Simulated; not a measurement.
The protactinium ion Pa26+, configuration [Kr] 4d10 4f14 5s2 5p3 (the NIST ground configuration). All-electron calculation, scalar-relativistic Kohn-Sham, BLYP, spin-polarised, spherical densities, finite nucleus; open shells are filled with parallel spins first (spin-orbit coupling, left out, can overturn this in heavy ions); Fermi nuclear charge, rms radius 5.6995 fm. Program: a radial shooting solver on a logarithmic mesh with Libxc functionals.

Normalised radial functions P(r) = r R(r), r in bohr:

r,5d up
0.001217,0.0001
0.001395,0.0001
0.001598,0.0001
0.001816,0.0002
0.002081,0.0002
0.002365,0.0003
0.002709,0.0004
0.003079,0.0006
0.003528,0.0009
0.004042,0.0012
0.004593,0.0017
0.005263,0.0025
0.005981,0.0034
0.006853,0.0049
0.007788,0.0068
0.008923,0.0097
0.01022,0.0136
0.01162,0.0188
0.01331,0.0263
0.01513,0.0358
0.01733,0.0494
0.0197,0.0664
0.02257,0.0900
0.02586,0.1206
0.02939,0.1568
0.03367,0.2042
0.03827,0.2574
0.04384,0.3225
0.04983,0.3896
0.05709,0.4625
0.06541,0.5297
0.07434,0.5778
0.08517,0.5998
0.0968,0.5797
0.1109,0.5013
0.126,0.3658
0.1444,0.1567
0.1654,-0.1046
0.188,-0.3696
0.2154,-0.6259
0.2448,-0.7937
0.2805,-0.8422
0.3188,-0.7340
0.3653,-0.4508
0.4185,-0.0282
0.4756,0.4329
0.5449,0.8989
0.6193,1.2284
0.7096,1.3918
0.8064,1.3484
0.9239,1.1286
1.059,0.8143
1.203,0.5196
1.378,0.2740
1.567,0.1266
1.795,0.0452
2.04,0.0138
2.337,0.0030

5d up (empty): eigenvalue -652.49 eV, 2 radial nodes at r = 0.157, 0.422 bohr, <r> = 0.750 bohr, 90 % of the charge inside 1.06 bohr.

Time and hardware: the run behind this took 0.26 s of wall time on one thread (processor not recorded).
